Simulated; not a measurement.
Ideal-gas functions of C₂H₄FGaSi, SMILES `FC1=C[SiH]1[GaH2]` at 800 K and 1 bar, from a frequency run at PBE0-D4/def2-TZVP.

Molar mass 144.86 g/mol, point group C1 (symmetry number 1), electronic degeneracy 1, moments of inertia 79.044, 488.73, 521.305 u Å². Harmonic wavenumbers (cm⁻¹, unscaled): 59, 86, 143, 295, 358, 365, 436, 558, 606, 649, 712, 742, 810, 833, 974, 1174, 1716, 1954, 1966, 2171, 3243.

Use S(trans) = R[1.5 ln M + 2.5 ln T − 1.1517]; rotational temperatures θ = 24.2544 K / I; S(rot) = R[ln(√π/σ · √(T³/θAθBθC)) + 1.5]; for each mode x = 1.438777 ν̃/T, S = R[x/(eˣ − 1) − ln(1 − e⁻ˣ)] and H = RT x/(eˣ − 1); 1 cm⁻¹ = 0.0119627 kJ/mol; R = 8.31446 J/(mol·K).

Question: By hand: the entropy, in J/(mol·K).

Answer: Translation 191.4. Rotation: θ = 0.3068, 0.0496, 0.0465 K, giving 130.8. Vibration, mode by mode: 26.97, 23.84, 19.63, 13.68, 12.12, 11.96, 10.55, 8.63, 8.00, 7.49, 6.80, 6.51, 5.88, 5.69, 4.64, 3.49, 1.62, 1.15, 1.13, 0.84, 0.17, in all 180.8. Electronic 0.0. Sum 503.0 J/(mol·K).

Question: By hand: H − E and G − E in kJ/mol, counted from the electronic energy.

Answer: Zero-point energy ½ × 19850 × 0.0119627 = 118.7; thermal vibration 67.9; translation, rotation and pV give 4 RT = 26.6. H − E = 213.2 kJ/mol, and G − E = 213.2 − 800 × 503.0/1000 = -189.2 kJ/mol.

Vibration gives 36 % of the entropy, 70.4 J/(mol·K) of it from the modes under 150 cm⁻¹: soft modes count most, and the harmonic formula is weakest for them. The sum counts one conformer and one mirror image; others add a mixing term.

Wall-clock times of runs on this molecule (9 atoms): PBE0-D4/def2-TZVP relaxation, 79 s; PBE0-D4/def2-TZVP vibrational analysis, 2.7 min. They ran on 4 threads of Arm Neoverse V1. The hosts were shared, and the program was a development build.
